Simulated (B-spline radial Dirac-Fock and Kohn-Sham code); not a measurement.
# K-line shifts caused by a second vacancy in Fm³⁺

System: Fm³⁺, [Rn] 5f9 6d2 (not the ground configuration).

Input of the calculation (task.json; shells as n, l, electrons):

```json
{"items": [{
  "Z": 100,
  "q": 3,
  "cfg": [[1, 0, 2], [2, 0, 2], [2, 1, 6], [3, 0, 2], [3, 1, 6], [3, 2, 10], [4, 0, 2], [4, 1, 6], [4, 2, 10], [4, 3, 14], [5, 0, 2], [5, 1, 6], [5, 2, 10], [5, 3, 9], [6, 0, 2], [6, 1, 6], [6, 2, 2]],
  "A": 257,
  "rrms": 5.8852,
  "do": ["binding", "quiet", "double"]
}]}
```

Launch: `python xray_run.py task.json out`

The computed values come from a radial finite-basis atomic code: Dirac-Fock ΔSCF + Breit + QED. Each two-hole energy is an average over J within one jj subconfiguration, not an observable level; in light atoms, where LS coupling holds, the j-resolved values are not observed lines, and for a K spectator the Kα1 hypersatellite is nearly forbidden. Correlation and solid-state effects are left out.

Lines without a spectator: Kα2 (K-L2) 115277.4 eV, Kα1 (K-L3) 121051.7 eV, Kβ3 (K-M2) 135131.9 eV, Kβ1 (K-M3) 136501.8 eV. Shifts in eV with one spectator hole (a dash: not computed, or left out as unreliable):

```
spectator hole      Kα2      Kα1      Kβ3      Kβ1
        K (1s)  +1639.3  +1892.5  +2164.2  +2225.7
    L2 (2p1/2)   +244.3   +369.9        –   +607.3
    L3 (2p3/2)   +116.7   +152.9   +337.6        –
    M2 (3p1/2)        –    +65.9   +105.3   +127.3
    M3 (3p3/2)   +20.83        –    +65.8    +71.1
    M4 (3d3/2)    +5.33    +4.04        –        –
    M5 (3d5/2)    -1.21    +5.42        –        –
```
